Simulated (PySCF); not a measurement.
H3HfO3, charge +1, singlet, at the geometry of the source list (the multiplicity is a formal guess) (core potentials on Hf). Base run: PySCF with DF-HF/def2-TZVP.

The PySCF input:
```python
from pyscf import gto, scf

mol = gto.Mole()
mol.atom = '''
    Hf    0.06950000   -0.09380000    0.10170000
    O     1.58570000   -0.12080000   -0.95190000
    H     2.48530000   -0.43640000   -1.10610000
    O    -0.39430000   -0.92940000    1.68410000
    H    -1.19450000   -0.91180000    2.22730000
    O    -1.28610000    0.98250000   -0.57020000
    H    -1.26560000    1.50980000   -1.38500000
'''
mol.basis = 'def2-tzvp'
mol.ecp = {'Hf': 'def2-tzvp'}
mol.charge = 1
mol.verbose = 4
mol.build()

mf = scf.RHF(mol)
mf = mf.density_fit(auxbasis='def2-universal-jkfit')
mf.kernel()
```

Each row names what was changed in the base input (with any setting that the change needs).

```csv
change,ΔE vs base (kcal/mol),<S^2>,SCF cycles,outcome
base,0.000,0.000,11,converged
charge = 0; multiplicity = 2,-133.2,0.756,13,converged
charge = 3; multiplicity = 1,-,-,50,not converged
charge = 2; multiplicity = 2; reference = restricted open-shell,376.6,0.750,33,converged
charge = 2; multiplicity = 2,373.3,0.757,28,converged
charge = 1; multiplicity = 5,-,-,50,not converged
reference = unrestricted,0.000,0.000,13,converged
charge = 2; multiplicity = 4,-,-,50,not converged
charge = 1; multiplicity = 3,-,-,50,not converged
```

Open shells are given as the SCF converged; they aren't shown to be the lowest states, and a large step between rows can be another state.

All states are at the same geometry, so the differences are vertical. Another spin state of an ion may lie lower. Anions depend strongly on diffuse functions, and one that lies above the neutral species isn't bound at this level. A row whose <S^2> is well above S(S+1) is a mixture of spin states.
